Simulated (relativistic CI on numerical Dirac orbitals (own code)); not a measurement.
**Electric-dipole lines of Mt⁷⁷⁺**

Computed by Dirac-Coulomb-Breit CI, separate exchange-only KLI orbitals for each configuration, model QED (radiative potential, 1s self-energy scaled to tabulated hydrogen-like ionisation energies), unscaled Slater integrals (own radial code, finite nucleus).

Configurations in the expansion (outside the closed core [Ar] 3d10): 4s²4p², 4s²4p4d, 4s4p³, 4s²4d², 4s²4p4f, 4p⁴, 4s4p²4d, 4s²4f², 4s4p²4f, 4p²4d², 4s²4d4f, 4s4p4d², 4p³4d, 4p²4f², 4s4p4d4f, 4p³4f. Levels of other configurations are missing.

```
λ vac (Å)              Lower               Upper   A (s⁻¹)  E lower (eV)  E upper (eV)
   10.923   4s²4p4d ³F°2 [6]     4s²4d² ³F2 [54]  2.99e+13       1087.44       2222.51
   10.924   4s²4p4d ³F°3 [9]    4s²4p4f ³G4 [85]  1.26e+13       1256.92       2391.87
   11.005   4s4p²4d ³D1 [10]   4s4p4d² ³D°1 [89]  4.48e+13       1291.88       2418.51
   11.008   4s4p²4d ³D3 [12]  4s4p4d² ³F°4 [124]  1.71e+13       1454.47       2580.80
   11.025   4s²4p4f ³D3 [16]  4s²4d4f ³P°2 [169]  3.38e+13       1607.24       2731.85
   11.025   4s4p²4d ³D2 [11]   4s4p4d² ³D°2 [92]  5.03e+13       1299.39       2423.95
   11.037     4s²4p² ³P0 [1]    4s²4p4d ³D°1 [7]  4.58e+13          0.00       1123.37
   11.058     4s²4p² ³P1 [2]   4s²4p4d ³P°1 [33]  3.05e+13        804.83       1926.04
   11.061   4s²4p4d ³P°2 [8]     4s²4d² ³P1 [80]  3.13e+13       1254.60       2375.51
   11.062   4s4p²4d ³D3 [12]  4s4p4d² ³P°2 [120]  2.38e+13       1454.47       2575.26
   11.079     4s4p³ ¹P°1 [5]    4s4p²4d ³F2 [52]  2.48e+13       1031.57       2150.72
   11.091     4s4p³ ³P°2 [4]    4s4p²4d ³F3 [50]  1.49e+13       1007.06       2124.97
   11.091     4s²4p² ³P1 [2]   4s²4p4d ³D°2 [30]  1.62e+13        804.83       1922.70
   11.095   4s²4p4f ³G4 [17]  4s²4d4f ³H°5 [165]  3.13e+13       1607.93       2725.45
   11.099     4s4p³ ¹P°1 [5]    4s4p²4d ³D1 [51]  4.37e+13       1031.57       2148.61
   11.102     4s4p³ ³P°2 [4]    4s4p²4d ³D2 [48]  3.48e+13       1007.06       2123.82
   11.143     4s²4p² ¹D2 [3]   4s²4p4d ³F°3 [31]  2.60e+13        811.66       1924.30
   11.152     4s4p³ ³P°2 [4]    4s4p²4d ¹F3 [46]  1.57e+13       1007.06       2118.80
   11.159     4s²4p² ¹D2 [3]   4s²4p4d ³D°2 [30]  2.52e+13        811.66       1922.70
   11.166   4s²4p4f ³G4 [17]  4s²4d4f ³G°4 [161]  2.00e+13       1607.93       2718.26
   11.175   4s²4p4f ³G3 [14]  4s²4d4f ³H°4 [152]  3.43e+13       1552.26       2661.71
   11.212   4s²4p4f ³F2 [15]  4s²4d4f ³F°2 [154]  2.81e+13       1563.89       2669.70
   11.224   4s4p²4d ³D2 [13]  4s4p4d² ³G°3 [118]  2.04e+13       1468.83       2573.48
   11.227  4s4p²4f ³F°2 [20]  4s4p4d4f ³G3 [200]  3.18e+13       1757.97       2862.35
   11.250   4s²4p4d ³F°3 [9]     4s²4d² ¹G4 [77]  2.05e+13       1256.92       2358.98
   11.280   4s²4p4d ³D°1 [7]     4s²4d² ³F2 [54]  3.83e+13       1123.37       2222.51
   11.942     4s²4p² ³P1 [2]     4s4p³ ³P°1 [27]  1.67e+13        804.83       1843.03
   11.946   4s²4p4d ³F°3 [9]    4s4p²4d ¹F3 [70]  1.49e+13       1256.92       2294.80
   11.950   4s²4p4d ³F°2 [6]    4s4p²4d ³F3 [50]  1.39e+13       1087.44       2124.97
   11.959   4s²4p4f ³G4 [17]  4s4p²4f ³F°3 [151]  2.27e+13       1607.93       2644.67
   11.964   4s²4p4f ³G3 [14]  4s4p²4f ³F°2 [127]  2.24e+13       1552.26       2588.56
   11.970     4s²4p² ¹D2 [3]     4s4p³ ³S°1 [29]  2.18e+13        811.66       1847.44
   12.008   4s4p²4d ³D2 [11]     4p³4d ³F°3 [75]  1.59e+13       1299.39       2331.88
   12.009     4s²4p² ¹D2 [3]     4s4p³ ¹D°2 [28]  2.35e+13        811.66       1844.12
   12.021   4s²4p4d ³F°2 [6]    4s4p²4d ¹F3 [46]  1.20e+13       1087.44       2118.80
   12.031   4s²4p4f ³D3 [16]  4s4p²4f ³F°4 [148]  1.81e+13       1607.24       2637.76
   12.051   4s²4p4f ³G3 [14]  4s4p²4f ³G°3 [125]  1.63e+13       1552.26       2581.12
   12.067   4s²4p4f ³G4 [17]  4s4p²4f ³G°5 [146]  1.54e+13       1607.93       2635.37
   12.068   4s²4p4d ³D°1 [7]    4s4p²4d ³F2 [52]  2.48e+13       1123.37       2150.72
   12.148   4s²4p4d ³F°3 [9]    4s4p²4d ³F4 [65]  1.14e+13       1256.92       2277.55
   12.161   4s²4p4d ³P°2 [8]    4s4p²4d ³D3 [64]  2.09e+13       1254.60       2274.12
   27.029    4s²4p² ³P2 [18]   4s²4p4d ³D°3 [41]  3.76e+12       1623.32       2082.02
   27.567     4s²4p² ³P1 [2]    4s²4p4d ³P°2 [8]  1.96e+12        804.83       1254.60
   27.712     4s4p³ ³P°2 [4]    4s4p²4d ³D3 [12]  1.72e+12       1007.06       1454.47
   27.845     4s²4p² ¹D2 [3]    4s²4p4d ³F°3 [9]  1.82e+12        811.66       1256.92
```

Terms are leading LS components. Brackets give the number of a level in order of energy, since labels repeat. The list gives strong lines, with weight on those to low levels, without lines whose two gauges differ by over a factor of 2.5, among the lowest 200 of 878 levels, so that lines to higher ones, which can be the strongest, are missing. Levels whose partners in the same complex of configurations lie outside the list can be far off, and so can their lines. Rates are taken at the computed energies, electric ones in the length gauge.

At this charge energies of transitions that change n are usually good to better than 1 %, and those within a shell (Δn = 0) to a few per cent.

Question: From the table, what is the radiative lifetime of 4s²4d² ³F2?

Answer: The listed rates from this level add up to about 6.81e+13 s⁻¹, 100 % of its decay; with all channels τ = 1.46e-14 s.

LS names give the leading component of a level, which can be under half, so a name can repeat, a term be missing and a line seem to break the LS rules.

Cost: the run behind this needed 1.1 s (wall time) on one thread (processor not recorded).
